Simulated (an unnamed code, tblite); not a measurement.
Cost and result up the ladder for GeEt2Me2 (C₆H₁₆Ge) (23 atoms). The state is a singlet with charge 0. Geometry: r2SCAN-D4/def2-SVP.

Cartesian coordinates in Å:
```
Ge -0.285 0.257 0.185
C 0.870 0.295 1.778
C 1.632 -1.006 2.029
H 0.234 0.544 2.647
H 1.572 1.141 1.665
H 2.266 -0.949 2.930
H 0.946 -1.858 2.169
H 2.294 -1.260 1.184
C 0.814 -0.005 -1.428
C 0.011 -0.014 -2.729
H 1.369 -0.954 -1.313
H 1.578 0.793 -1.450
H 0.654 -0.166 -3.613
H -0.743 -0.818 -2.736
H -0.527 0.937 -2.881
C -1.262 1.951 0.046
H -1.952 1.942 -0.813
H -0.566 2.796 -0.082
H -1.855 2.131 0.956
C -1.568 -1.219 0.340
H -2.281 -1.208 -0.499
H -2.144 -1.135 1.276
H -1.055 -2.193 0.339
```

The unnamed code on 2 threads of AMD EPYC 7R13 on a shared host and a share (18 GiB) of an NVIDIA H100 80GB HBM3; xTB runs through tblite. Times are rough, summed over both states, and most runs start from the orbitals of an earlier one. PBE0-D4/def2-TZVP serves as the yardstick here, not as an exact answer. The other state is a doublet.

The xTB rows come from tblite. B3LYP takes the VWN-RPA correlation. HOMO above LUMO, or a gap near zero within one spin, warns that the state may not be the lowest or that an electron is smeared out.

Raw xTB energies of ions are shifted by several eV.

```csv
level,functions,vertical IE (eV),difference from PBE0-D4/def2-TZVP (eV),remarks
PBE-D4/def2-TZVP,330,8.89,-0.32,gap within one spin near zero (+1 doublet)
B3LYP-D4/def2-TZVP,330,9.24,0.03,–
GFN1-xTB,65,13.86,4.65,–
PBE0-D4/def2-TZVP (with forces),330,9.21,0.00,–
GFN2-xTB,49,12.94,3.73,–
```

Problem. Estimate how long each takes.

Solution. PBE0-D4/def2-TZVP (with forces) 24 s; PBE-D4/def2-TZVP 25 s; B3LYP-D4/def2-TZVP 30 s. On shared hardware such times vary by a factor of up to 3.
